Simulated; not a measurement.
Reactions of C3H9BS, SMILES `CBSCC`.

Gas-phase electronic energies from the program, PBE0-D4/def2-TZVP geometries. CBS: MP2 limit from def2 TZ/QZ plus the TZ coupled-cluster correction, frozen cores. This one scheme is used for every species. Functionals use def2-TZVPP. B3LYP here is the variant with VWN-RPA as its local correlation; programs differ in this. For Ge outer-core shells are correlated without core-valence functions, which leaves a few kJ/mol of doubt a bond. Scalar relativity is left out up to krypton. One conformer a species, not always the lowest.

| reaction | CCSD(T)/CBS(def2) (kcal/mol) |
| --- | --- |
| `CBSCC` + NH₃ → `CBSCN` + CH₄ | 5.1 |
| `CBSCC` + HCl → `CBCl` + `CCS` | 0.1 |
| `CBSCC` + `CCO` → `CBOCC` + `CCS` | -12.3 |
| `CBSCC` + `CC(C)(C)N` → `CCNC(C)(C)C` + `CBS` | ? |
| `CBSCC` + `[SH][GeH3]` → `CB[S][GeH3]` + `CCS` | 1.2 |

Problem. Fill in the missing values. (An estimate is asked.)

Solution. Computed: `CBSCC` + `CC(C)(C)N` → `CCNC(C)(C)C` + `CBS`: +7.7 kcal/mol.

Largest T1 diagnostic: 0.013, for `CBS`.

Wall-clock times of runs on species here: PBE0-D4/def2-TZVP vibrational analysis (10 runs), 1.5 s to 5.1 min each. They ran on 2 to 4 threads of AMD EPYC 7R13 or Intel Xeon Platinum 8259CL (where recorded). Some shared hosts; development build.
